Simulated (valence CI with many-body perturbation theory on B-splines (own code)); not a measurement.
Energy levels of Bk XLVIII

Computed by configuration interaction combined with many-body perturbation theory (CI+MBPT): four valence electrons over a frozen Dirac-Fock core [Kr] 4d10, a basis of 8 s, 8 p, 9 d, 9 f, 6 g, 3 h, 2 i functions for each j, with the one-electron correlation potential Σ1 (screened to all orders), the two-electron term Σ2, the three-electron term Σ3, Breit, model QED; selected single and double excitations, second order for the rest, scaled by the run's own slope (own B-spline code, finite nucleus).

No measured spectrum was set against this ion. As an estimate, large intervals hold to a few tenths of a per cent, small ones and those within an open d or f shell to about a per cent. Core correlation moves these levels by up to 11000 cm⁻¹, and in measured spectra 5 to 20 % of such shifts remained as error; rates that hang on mixing are uncertain with them. Only levels of the ground parity were solved; by the run's estimate the other parity begins above the list, which can be wrong where configurations are misplaced.

Levels 46 to 64 of 64, with energies above the lowest level, (4f5/2^4) J=4. "Leading %" is the weight of the configuration and term that name the level; weights of strongly mixed levels are sums over their largest components and can fall short. In the jj column 3d3/2^4 stands for four electrons in 3d with j = 3/2. Lifetimes count E1, E2, E3, M1 and M2 decay at the calculated energies, and are blank where another channel may lead or the interval is too uncertain; long ones can be off by a factor of two.

| No. | Configuration | Term | J | E (cm⁻¹) | Leading % | Leading jj | Lifetime |
| --- | --- | --- | --- | --- | --- | --- | --- |
| 46 | 4f4 | 3H | 5 | 412210 | 37 | 4f5/2^2 4f7/2^2 (81 %) | 20.7 μs |
| 47 | 4f4 | 3G | 4 | 416910 | 54 | 4f5/2^2 4f7/2^2 (92 %) | 19.5 μs |
| 48 | 4f4 | 3G | 3 | 417470 | 43 | 4f5/2^2 4f7/2^2 (88 %) | 30.1 μs |
| 49 | 4f4 | 5D | 2 | 418020 | 40 | 4f5/2^2 4f7/2^2 (88 %) | 10.9 μs |
| 50 | 4f4 | 5D | 3 | 423100 | 34 | 4f5/2^2 4f7/2^2 (85 %) | 16.0 μs |
| 51 | 4f4 | 1L | 8 | 429080 | 50 | 4f5/2^2 4f7/2^2 (97 %) | 60.6 μs |
| 52 | 4f4 | 5D | 0 | 433120 | 56 | 4f5/2^2 4f7/2^2 (93 %) | 5.75 μs |
| 53 | 4f4 | 3K | 7 | 436770 | 60 | 4f5/2^2 4f7/2^2 (82 %) |  |
| 54 | 4f4 | 3K | 7 | 448010 | 50 | 4f5/2 4f7/2^3 (78 %) |  |
| 55 | 4f4 | 3H | 5 | 458350 | 45 | 4f5/2^2 4f7/2^2 (81 %) |  |
| 56 | 4f4 | 3F | 3 | 458880 | 36 | 4f5/2^2 4f7/2^2 (85 %) | 12.1 μs |
| 57 | 4f4 | 5I | 8 | 460250 | 44 | 4f5/2 4f7/2^3 (88 %) | 7.43 μs |
| 58 | 4f4 | 1I | 6 | 461610 | 41 | 4f5/2^2 4f7/2^2 (89 %) | 61.0 μs |
| 59 | 4f4 | 3G | 4 | 466190 | 33 | 4f5/2^2 4f7/2^2 (85 %) | 19.2 μs |
| 60 | 4f4 | 3P | 2 | 474330 | 39 | 4f5/2^2 4f7/2^2 (80 %) | 33.3 μs |
| 61 | 4f4 | 3P | 1 | 480050 | 52 | 4f5/2^2 4f7/2^2 (79 %) |  |
| 62 | 4f4 | 3G | 4 | 487670 | 46 | 4f5/2 4f7/2^3 (69 %) | 6.95 μs |
| 63 | 4f4 | 3F | 2 | 495160 | 39 | 4f5/2 4f7/2^3 (78 %) | 6.80 μs |
| 64 | 4f4 | 3L | 9 | 496760 | 72 | 4f5/2 4f7/2^3 (100 %) | 12.4 μs |

Where two levels of one J and parity lie close, their mixing, g and order are uncertain.

Run time: the run behind this took 4.8 min of wall time on one thread of Intel Xeon at 2.3 GHz. The host was shared, so the time is rough.
